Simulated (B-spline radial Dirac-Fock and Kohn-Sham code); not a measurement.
## Photoabsorption cross section of Mt⁴⁺ by shell

System: meitnerium as Mt⁴⁺ in the configuration [Rn] 5f14 6d5 (predicted ground configuration).

Input file task.json (cfg lists n, l and occupation; rrms is the nuclear radius in fm):

```json
{"items": [{
  "Z": 109,
  "q": 4,
  "cfg": [[1, 0, 2], [2, 0, 2], [2, 1, 6], [3, 0, 2], [3, 1, 6], [3, 2, 10], [4, 0, 2], [4, 1, 6], [4, 2, 10], [4, 3, 14], [5, 0, 2], [5, 1, 6], [5, 2, 10], [5, 3, 14], [6, 0, 2], [6, 1, 6], [6, 2, 5]],
  "A": 277,
  "rrms": 6.0196,
  "do": ["binding", "quiet", "photo", "scan"],
  "hv": [30.7, 31.0, 45.6, 48.9, 109.0, 127.0, 254.0, 281.0, 555.0, 617.0, 658.0, 1340.0, 2000.0, 2140.0, 2750.0, 2980.0, 4300.0, 4800.0, 7740.0, 10800.0, 19200.0, 25900.0, 133000.0, 143000.0]
}]}
```

Run with: `python xray_run.py task.json out`

Method: Dirac-Hartree-Slater photoionisation with all multipoles and Dirac-Fock thresholds. Computed with a radial B-spline solver.

Computed thresholds (eV): K 177359.8, L1 35829.3, L2 34762.8, L3 25588.2, M1 9643.9, M2 9145.6, M3 6926.4, M4 6169.4, M5 5780.4, N1 2783.3, N2 2544.7, N3 1915.1, N4 1546.7, N5 1441.9, N6 956.6, N7 927.0, O1 746.8, O2 641.3, O3 468.3, O4 313.4, O5 288.1, O6 105.2, O7 100.4, P1 169.4, P2 131.2, P3 95.66, P4 52.50, P5 49.89.

```csv
photon energy (eV),total (b),K (%),L (%),M (%),N (%),O (%),P (%)
109,1.442e+07,–,–,–,–,92.4,7.6
127,2.711e+07,–,–,–,–,97.5,2.5
254,1.094e+06,–,–,–,–,71.4,28.6
281,526100,–,–,–,–,51.4,48.6
555,1.132e+06,–,–,–,–,92.1,7.9
617,1.106e+06,–,–,–,–,93.0,7.0
658,1.129e+06,–,–,–,–,93.7,6.3
1340,2.508e+06,–,–,–,79.6,19.3,1.1
2000,1.461e+06,–,–,–,82.5,16.4,1.1
2140,1.267e+06,–,–,–,82.3,16.6,1.1
2750,738900,–,–,–,81.5,17.2,1.3
2980,628200,–,–,–,81.6,17.1,1.3
4300,270000,–,–,–,80.4,18.0,1.6
4800,208500,–,–,–,80.0,18.3,1.7
7740,224000,–,–,70.5,23.2,5.6,0.6
10800,105600,–,–,72.6,21.3,5.4,0.7
19200,24900,–,–,72.5,21.1,5.6,0.8
25900,25910,–,55.2,32.5,9.4,2.5,0.4
133000,654.5,–,74.3,18.6,5.3,1.5,0.3
143000,542.0,–,74.2,18.6,5.3,1.5,0.3
```

Run: 6.6 s of CPU time on 1 thread of Neoverse-V2 (shared host), peak memory 0.49 GiB.
